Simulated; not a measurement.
Species: neutral meitnerium. Configuration: [Rn] 5f14 6d7 7s2 (a chosen configuration; the ground configuration is not known). All-electron calculation, scalar-relativistic Kohn-Sham, PW91, spin-polarised, spherical densities, finite nucleus; open shells are filled with parallel spins first (spin-orbit coupling, left out, can overturn this in heavy ions); Fermi nuclear charge, rms radius 6.02 fm (estimated from 0.836 A^(1/3) + 0.57 fm). Program: a radial shooting solver on a logarithmic mesh with Libxc functionals.

Local quantities along the radius. ELF = 1/(1 + alpha^2) is the electron localisation function; alpha = (tau - tau_W)/tau_unif compares the Pauli kinetic energy density with that of the uniform gas (summed over spins); r v_xc is r times the local exchange-correlation potential of spin up (hartree bohr); 4 pi r^2 rho is in e/bohr. tau is taken from the large components.

r (bohr)    ELF    alpha     r v_xc  4 pi r^2 rho
0.001473  0.999  0.02584    -0.2515         83.46
0.001743  0.999  0.03081    -0.2731         96.49
0.002062  0.999  0.03745    -0.2964         110.3
0.002419  0.998  0.04605    -0.3200         123.6
0.002862  0.997  0.05864    -0.3458         137.3
0.003386  0.994  0.07685    -0.3722         149.7
0.003973  0.990   0.1024    -0.3973         159.5
0.0047    0.980   0.1434    -0.4227         166.6
0.00556   0.959   0.2080    -0.4462         169.5
0.006577  0.911   0.3120    -0.4669         167.9
0.007718  0.820   0.4688    -0.4835         162.6
0.00913   0.661   0.7166    -0.4982         154.5
0.0108    0.480    1.040    -0.5113         146.7
0.01278   0.361    1.331    -0.5260         142.9
0.01499   0.336    1.405    -0.5496         146.6
0.01774   0.405    1.211    -0.5998         160.1
0.02098   0.545   0.9137    -0.6772         181.9
0.02482   0.680   0.6863    -0.7596         206.1
0.02912   0.747   0.5820    -0.8255         222.7
0.03445   0.739   0.5947    -0.8715         225.4
0.04075   0.635   0.7585    -0.8911         211.5
0.04782   0.465    1.073    -0.8922         191.4
0.05657   0.351    1.360    -0.9004         179.1
0.06692   0.405    1.212    -0.9784         187.6
0.07917   0.576   0.8577     -1.112         210.7
0.0929    0.687   0.6744     -1.216         224.7
0.1099    0.661   0.7154     -1.249         211.3
0.13      0.478    1.046     -1.214         176.4
0.1538    0.335    1.410     -1.184         152.1
0.1805    0.433    1.144     -1.301         157.0
0.2135    0.641   0.7484     -1.469         172.6
0.2525    0.704   0.6484     -1.533         162.7
0.2963    0.588   0.8377     -1.451         124.3
0.3506    0.341    1.391     -1.302         83.57
0.4147    0.329    1.429     -1.278         68.07
0.4906    0.560   0.8858     -1.444         69.72
0.5757    0.648   0.7369     -1.525         67.34
0.681     0.583   0.8457     -1.490         54.76
0.8056    0.482    1.038     -1.405         39.73
0.9529    0.452    1.101     -1.341         28.37
1.118     0.490    1.021     -1.311         20.87
1.323     0.515   0.9697     -1.275         14.84
1.565     0.488    1.024     -1.221         10.16
1.851     0.451    1.104     -1.158         6.813
2.172     0.441    1.127     -1.093         4.611
2.57      0.441    1.125     -1.010         2.944
3.04      0.408    1.204    -0.9008         1.716
3.567     0.321    1.456    -0.7583        0.9013
4.22      0.187    2.082    -0.5815        0.3876
4.992     0.075    3.503    -0.4789        0.1393
5.905     0.020    6.918    -0.5638       0.04174
6.929     0.004    16.13    -0.3738       0.01031
8.197     0.000    51.61   -0.05723      0.001648
9.697     0.000    214.3  -0.004924     0.0001871

On this mesh the ELF has minima near r = 0.015, 0.057, 0.15, 0.41, 0.95 bohr, which separate the shells, and maxima near 0.029 (0.75), 0.093 (0.69), 0.25 (0.70), 0.58 (0.65), 1.3 (0.52), 2.6 (0.44).

Self-consistent cycle (total energy in hartree, residual of the potential): 1: -43591.21005, 2e+01; 2: -43595.73238, 1e+01; 3: -43593.34445, 2e+00; 4: -43592.29620, 2e-01; 5: -43592.30491, 1e-02; 6: -43592.30704, 3e-03; 7: -43592.30824, 2e-03; 8: -43592.30834, 6e-04; 9: -43592.30834, 2e-04; 10: -43592.30834, 2e-05; 11: -43592.30834, 4e-06; 12: -43592.30834, 2e-07; 13: -43592.30834, 8e-08; 14: -43592.30834, 8e-09.

The run behind this took 0.53 s of wall time on one thread of Arm Neoverse N1. The host was shared with other jobs.
